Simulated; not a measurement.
Reactions of AgH (`[AgH]`).

Program: an electronic-structure code. Geometries: PBE0-D4/def2-TZVP. ΔE: electronic, gas phase. CCSD(T)/CBS adds triple-zeta CCSD(T) − MP2 to the extrapolated MP2 energy (def2 sets, frozen cores). This one scheme is used for every species, atoms too. DFT in def2-TZVPP. No spin–orbit coupling; open shells (•) take unrestricted orbitals. Spin–orbit coupling would lower the free atoms: a little for Cl, F. def2 core potentials past Kr. Bonds to Ag, Br, I are less sure, by a few kJ/mol each and by 10 to 20 or more in all where they break to atoms, as the def2 sets lack core-valence functions. Scalar relativity is left out up to krypton. Each species was taken in one conformer, which may not be the lowest.

```tsv
reaction	CCSD(T)/CBS(def2) (kJ/mol)
`[AgH]` + `[OH]`• → Ag• + H₂O	-294
`[AgH]` + `BrI` → `[Ag][I]` + HBr	-209
`[AgH]` + F• → Ag• + H–F	?
`[AgH]` + `N#CC(F)CO` → `[F][Ag]` + `N#CCCO`	?
`[AgH]` + Cl• → Ag• + HCl	-215
`[AgH]` + `COB(Br)Br` → `[Br][Ag]` + `COBBr`	-70
`[AgH]` + `Cl[SiH]1CS1` → `[Cl][Ag]` + `C1[SiH2]S1`	-10
```

Problem. Fill in the missing values. (Best estimate.)

Solution. The program gave: `[AgH]` + F• → Ag• + H–F: -360.6 kJ/mol; `[AgH]` + `N#CC(F)CO` → `[F][Ag]` + `N#CCCO`: -85.4 kJ/mol.

Largest T1 diagnostic: 0.026, for `[AgH]`, so its coupled-cluster energy is less sure.

Wall-clock times of runs on species here (2 to 10 atoms): PBE0-D4/def2-TZVPP single point (17 runs), 0.15 to 3.8 s each; PBE0-D4/def2-TZVP vibrational analysis (16 runs), 0.8 s to 2.6 min each. They ran on 2 to 4 threads of various AMD EPYC, Arm Neoverse and Intel Xeon processors (where recorded). Some hosts were shared, so the times are rough. The program was a development build.
